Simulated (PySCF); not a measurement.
PySCF input file for Ga(Me)3(NH3) (C3H12GaN), SMILES N.[CH3][Ga]([CH3])[CH3] (of its parts, which are bonded in the computed structure), neutral, multiplicity 1, IEF-PCM-ωB97X/def2-SVP. The structure is a stationary point at B3LYP-D3(BJ)/def2-SVP. The isomer is the one that the SMILES or the coordinates give; other isomers of the formula were not compared.

```python
import numpy as np
from pyscf import gto, scf, dft
from pyscf.solvent import pcm

mol = gto.M(
    atom='''
    Ga    0.00000000   -0.00000000    0.21792143
    C    -1.71921089    0.99258687    0.50292768
    H    -1.69208890    2.00823508    0.07165327
    H    -1.92125499    1.10923708    1.58144303
    H    -2.58522704    0.46127443    0.07165326
    C     1.71921090    0.99258687    0.50292764
    H     1.69208890    2.00823508    0.07165324
    H     2.58522704    0.46127443    0.07165320
    H     1.92125502    1.10923707    1.58144299
    C     0.00000001   -1.98517376    0.50292762
    H     0.00000002   -2.21847421    1.58144296
    H     0.89313815   -2.46950951    0.07165318
    H    -0.89313814   -2.46950951    0.07165320
    N    -0.00000002    0.00000003   -1.98742349
    H     0.82483939   -0.47622122   -2.35684857
    H    -0.00000003    0.95244255   -2.35684854
    H    -0.82483943   -0.47622122   -2.35684855
    ''',
    basis='def2-SVP',
    charge=0,
    spin=0,
    max_memory=1600,
    verbose=3,
)
mf = dft.RKS(mol, xc='wb97x').density_fit(auxbasis='def2-universal-jkfit')
mf.grids.level = 3
mf.conv_tol = 1e-9
mf.max_cycle = 100
mf.kernel()
res = {}
for name, eps in {'water': 78.355, 'ethanol': 24.852, 'chloroform': 4.7113}.items():
    s = mf.PCM()
    s.with_solvent.method, s.with_solvent.eps, s.with_solvent.lebedev_order = 'IEF-PCM', eps, 17
    s.kernel(mf.make_rdm1())
    res[name] = (s.e_tot, eps, s.dip_moment(), s.mo_energy, s.converged)
    print(f'{name}: electrostatic solvation free energy {(s.e_tot - mf.e_tot) * 627.509474:.3f} kcal/mol')
```

Log of the run:

```
converged SCF energy = -2100.80384207722

WARN: PCM is an experimental feature. It is still in testing.
Features and APIs may be changed in the future.

converged SCF energy = -2100.81703028966
Dipole moment(X, Y, Z, Debye): -0.00000, -0.00108, -5.69584
water: electrostatic solvation free energy -8.276 kcal/mol

WARN: PCM is an experimental feature. It is still in testing.
Features and APIs may be changed in the future.

converged SCF energy = -2100.8164957091
Dipole moment(X, Y, Z, Debye): -0.00000, -0.00148, -5.64402
ethanol: electrostatic solvation free energy -7.940 kcal/mol

WARN: PCM is an experimental feature. It is still in testing.
Features and APIs may be changed in the future.

converged SCF energy = -2100.81346525847
Dipole moment(X, Y, Z, Debye): -0.00000, -0.00243, -5.36859
chloroform: electrostatic solvation free energy -6.039 kcal/mol
```

Self-consistency was reached.

Cost: roughly 2.5 core-minutes.
